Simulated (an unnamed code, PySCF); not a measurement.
Gas-phase reaction (SMILES): [O]=[Sn]([F])[F] → [O]=[Sn][F] + F atom; the F-Sn bond at the site shown breaks (other sites are not compared here).

Structures are relaxed separately at B3LYP-D3(BJ)/def2-TZVP in the unnamed code. Cores are frozen in the correlated levels unless marked. UHF or UKS for open shells. No spin-orbit coupling. Frozen are the shells of the preceding noble gas and the d and f shells that filled before the atom's block. Past Kr the def2 sets carry scalar-relativistic core potentials. CBS(X,Y): correlation extrapolated as X^-3; Hartree-Fock from the larger set. The bracket is a focal-point correction in the basis named. Thermal terms are rigid-rotor harmonic-oscillator values from B3LYP-D3(BJ) frequencies (PySCF) at 298.15 K and 1 atm. 1 Eh = 627.5095 kcal/mol. Atoms have translation alone.

| species | E, RI-MP2/CBS(def2-TZVPPD,def2-QZVPPD)+[CCSD(T)-MP2]/def2-TZVPPD (unnamed code) (Eh) | E, B3LYP-D3(BJ)/def2-TZVPD (unnamed code + dftd3) (Eh) | H - E (Eh) |
|---|---|---|---|
| [O]=[Sn]([F])[F] | -488.22038 | -489.41767 | 0.01182 |
| [O]=[Sn][F] | -388.39668 | -389.51666 | 0.00765 |
| F atom | -99.66761 | -99.77110 | 0.00236 |

**Question.** Work out ΔE and ΔH at 298.15 K at the first level, then ΔH at the second.

**Answer.** 
1. ΔE = [(-388.39668) + (-99.66761)] - [(-488.22038)] = 0.15609 Eh = 97.9 kcal/mol at RI-MP2/CBS(def2-TZVPPD,def2-QZVPPD)+[CCSD(T)-MP2]/def2-TZVPPD.
2. The terms H - E add up to -0.00181 Eh, so ΔH = (0.15609 + (-0.00181))×627.5095 = 96.8 kcal/mol.
3. At B3LYP-D3(BJ)/def2-TZVPD the same steps give ΔE = 81.5 and ΔH = 80.4 kcal/mol, a shift of -16.4 from the first level.
4. These values are not checked against measurement here, since the tables used lack a sound gas-phase enthalpy of formation for at least one species.
